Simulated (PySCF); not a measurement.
# Two-component Hartree-Fock for Np⁸¹⁺ (neptunium, charge +81)

Start: [Ne] 3s2. Calculated with PySCF 2.14 in an uncontracted even-tempered set (17 s from 34 bohr⁻², ratio 2.4; 15 p from 44 bohr⁻², ratio 2.4; 4 d from 140 bohr⁻², ratio 2.6; 4 f from 210 bohr⁻², ratio 2.6): generalised Hartree-Fock with the X2C-1e Hamiltonian and a Gaussian nucleus; one run each with spin-orbit coupling (SO) switched off, then screened by Boettger's factors.

```
spinor shell  electrons  ε, spin-free (eV)  ε, screened SO (eV)  weight of nominal j (screened SO)  rms radius, screened SO (bohr)
       1s1/2          2          -127612.8            -127550.4                              1.000                          0.0150
       2s1/2          2           -30333.9             -30318.2                              1.000                          0.0600
       2p1/2          2           -26515.8             -29590.9                              1.000                          0.0502
       3s1/2          2           -12336.9             -12334.1                              1.000                           0.145
```

Problem. Where does 2p3/2 lie, and what is the 2p spin-orbit splitting (screened SO)?

Solution. At -25442.3 eV, 4148.6 eV above 2p1/2.

| quantity | spin-free | screened SO |
| --- | --- | --- |
| E (hartree) | -19463.89942 | -19534.44611 |
| M_J | 0 | 0 |
| ⟨J²⟩ | 0.000 | 0.000 |
| ⟨L²⟩ | 0.000 | 0.102 |
| ⟨S²⟩ | 0.000 | 0.102 |

Breit and QED terms are absent; they matter most for the inner s and p1/2 levels.

Densities and radii are taken from the X2C orbitals without a picture-change correction, which distorts them close to the nucleus.

Without spin-orbit coupling the j labels of p, d and f shells carry no meaning; the spin-free column gives the mean over the occupied spinors of each nl shell.
